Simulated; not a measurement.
A set of 12 reactions (group exchange), with CCSD(T)/CBS values in kJ/mol:

| reaction | ΔE |
| --- | --- |
| `[OH][In]([Br])[Br]` + `COCO` → `[Br][InH][Br]` + `OCOCO` | 79.2 |
| `C[SiH2][AlH][OH]` + `[AlH3]` → `C[SiH2][AlH][AlH2]` + H₂O | 133.0 |
| `[SiH3][O][Mg][SH]` + `OCCO` → `[OH][Mg][SH]` + `OCCO[SiH3]` | 34.0 |
| `[OH][AlH][CH2]F` + CH₄ → `[CH3][AlH][CH2]F` + H₂O | 147.8 |
| `Cl[SiH2][SnH3]` + `NCF` → `NC(F)[SiH2]Cl` + `[SnH4]` | 49.9 |
| `[NH2][AlH][SiH2][SiH2]Cl` + `CCN` → `[NH2][AlH][SiH3]` + `CCN[SiH2]Cl` | -54.3 |
| `O=[CH][GeH2][SeH]` + `CC(O)F` → `CC(O)(F)[SeH]` + `O=[CH][GeH3]` | 106.6 |
| `C#[C][Ga]([F])[Cl]` + `SCCS` → `[F][Ga]([SH])[Cl]` + `C#CCCS` | -81.3 |
| `C[Si](N)(N)[SiH3]` + `ClC1[SiH2][SiH2]1` → `C[Si@H]1[SiH2][C@H]1Cl` + `N[SiH](N)[SiH3]` | -5.3 |
| `BCC(C)N` + BH₃ → `BCC(B)C` + NH₃ | -85.4 |
| `CC(F)OCO` + `O[SiH3]` → `OC[SiH2]O` + `CC(O)F` | -22.6 |
| `CCCCOCCCC` + `C=C` → `C=CCCC` + `CCCCOC` | -7.7 |

Isolated molecules relaxed with PBE0-D4/def2-TZVP; ΔE leaves out vibrations. CCSD(T)/CBS is the MP2 limit (def2-TZVPP, def2-QZVPP) plus CCSD(T) − MP2 in def2-TZVPP, frozen cores. This one scheme is used for every species. DFT in def2-TZVPP. B3LYP here is the variant with VWN-RPA as its local correlation; programs differ in this. Elements past krypton have def2 core potentials. For Br, Ga, Ge, In, Mg, Se, Sn outer-core shells are correlated without core-valence functions, which leaves a few kJ/mol of doubt a bond. Scalar relativity is left out up to krypton. Each species was taken in one conformer, which may not be the lowest. Close contacts that the SMILES don't draw, and that count in the energies: H···Si 1.61 Å in `ClC1[SiH2][SiH2]1`; H···Si 1.62 Å in `C[Si@H]1[SiH2][C@H]1Cl`.

**Question.** Give the mean, mean absolute and largest difference (level minus CCSD(T)/CBS, kJ/mol) for: PBE-D4, r2SCAN-D4, B3LYP-D4, ωB97X-V, ωB97M-V, B2PLYP, PBE, PBE0, B3LYP, HF/def2-TZVPP, CCSD/def2-TZVPP, SCS-MP2/def2-QZVPP, MP2/CBS(def2), CCSD/CBS(def2). (An estimate is asked.)

**Answer.** The program gave:
```json
{"level": "PBE-D4", "mean": "-5.6", "mean absolute": "8.5", "largest": "-23.5"}
{"level": "r2SCAN-D4", "mean": "-2.9", "mean absolute": "5.1", "largest": "-13.2"}
{"level": "B3LYP-D4", "mean": "-0.1", "mean absolute": "4.9", "largest": "12.2"}
{"level": "ωB97X-V", "mean": "-0.8", "mean absolute": "4.7", "largest": "-13.4"}
{"level": "ωB97M-V", "mean": "-2.1", "mean absolute": "4.7", "largest": "-14.1"}
{"level": "B2PLYP", "mean": "1.1", "mean absolute": "5.1", "largest": "12.4"}
{"level": "PBE", "mean": "-5.1", "mean absolute": "7.7", "largest": "-21.3"}
{"level": "PBE0", "mean": "-4.1", "mean absolute": "7.0", "largest": "-15.6"}
{"level": "B3LYP", "mean": "0.7", "mean absolute": "6.0", "largest": "15.9"}
{"level": "HF/def2-TZVPP", "mean": "7.4", "mean absolute": "15.8", "largest": "71.2"}
{"level": "CCSD/def2-TZVPP", "mean": "0.9", "mean absolute": "4.0", "largest": "14.3"}
{"level": "SCS-MP2/def2-QZVPP", "mean": "2.0", "mean absolute": "4.8", "largest": "14.7"}
{"level": "MP2/CBS(def2)", "mean": "-0.3", "mean absolute": "5.2", "largest": "-14.6"}
{"level": "CCSD/CBS(def2)", "mean": "1.0", "mean absolute": "2.1", "largest": "10.7"}
```

The largest T1 diagnostic in the set is 0.015, for `ClC1[SiH2][SiH2]1` (customary mark 0.02).

CCSD(T)/CBS is a level of theory with its own doubt, and the functionals carry their triple-zeta basis error, so these figures describe this set and don't rank the functionals.

Wall-clock times of runs on species here (3 to 27 atoms): PBE-D4/def2-TZVPP single point (46 runs), 0.25 to 17 s each on 2 to 5 threads, plus one NVIDIA H100 GPU for 4 of the runs; B3LYP-D4/def2-TZVPP single point (46 runs), 0.25 to 16 s each on 2 to 5 threads, plus one NVIDIA H100 GPU for 4 of the runs; CCSD(T)/def2-QZVPP single point (11 runs), 1.4 to 31 s each on 2 threads, plus one NVIDIA H100 GPU for 6 of the runs; wB97M-V/def2-TZVPP single point (46 runs), 0.55 to 35 s each on 2 to 5 threads, plus one NVIDIA H100 GPU for 4 of the runs; PBE0-D4/def2-TZVP relaxation (46 runs), 0.8 s to 3.4 min each on 2 to 5 threads, plus one NVIDIA H100 GPU for 6 of the runs; PBE0-D4/def2-TZVP vibrational analysis (29 runs), 0.8 s to 3.9 min each on 2 to 4 threads. They ran on various AMD EPYC, Arm Neoverse and Intel Xeon processors (where recorded). Some hosts and some GPUs were shared, and the program was a development build.
